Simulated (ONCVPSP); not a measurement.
astatine: ONCV pseudisation with LDA (Perdew-Wang 92), scalar-relativistic reference atom.

Input for ONCVPSP 4.0.1:

```
# ATOM AND REFERENCE CONFIGURATION
# atsym  z   nc   nv     iexc    psfile
  At 85.00   13    2  -001012      upf
#
#   n    l    f
    1    0    2.00
    2    0    2.00
    2    1    6.00
    3    0    2.00
    3    1    6.00
    3    2   10.00
    4    0    2.00
    4    1    6.00
    4    2   10.00
    4    3   14.00
    5    0    2.00
    5    1    6.00
    5    2   10.00
    6    0    2.00
    6    1    5.00
#
# PSEUDOPOTENTIAL AND OPTIMIZATION
# lmax
    2
#
#   l,   rc,      ep,       ncon, nbas, qcut
    0    1.35    0.00    5    8    5.20
    1    1.85    0.00    4    9    4.10
    2    1.45    0.23    3    5    7.40
#
# LOCAL POTENTIAL
# lloc, lpopt,  rc(5),   dvloc0
    4    4    1.35    3.00
#
# VANDERBILT-KLEINMAN-BYLANDER PROJECTORs
# l, nproj, debl
    0    2    3.60
    1    3    3.00
    2    2    1.20
#
# MODEL CORE CHARGE
# icmod, fcfact, rcfact
    1    0.35    0.00
#
# LOG DERIVATIVE ANALYSIS
# epsh1, epsh2, depsh
   -2.00    5.00    0.02
#
# OUTPUT GRID
# rlmax, drl
    6.00    0.01
#
# TEST CONFIGURATIONS
# ncnf
    4
# nvcnf
#   n    l    f
    2
    6    0    2.00
    6    1    4.00
#
    2
    6    0    2.00
    6    1    3.00
#
    2
    6    0    2.00
    6    1    2.00
#
    2
    6    0    2.00
    6    1    4.50
#
```

Command:

```bash
oncvpsp.x < At.dat > At.out
```

Resulting log (shortened: citation, most of the input echo, consistency checks and plot data are left out):

```
ONCVPSP  (Optimized Norm-Conservinng Vanderbilt PSeudopotential)
scalar-relativistic version 4.0.1

test_data: must have ncon+3 <= nbas <= ncon+5, l=   2
 for nproj=2
ERROR: test_data found   1 ERROR; stopping
```

The run stopped because the input breaks a rule of the program on the basis size: nbas must lie between ncon + 3 and ncon + 5.

The run took about 0.01 s on one core of a shared server CPU.
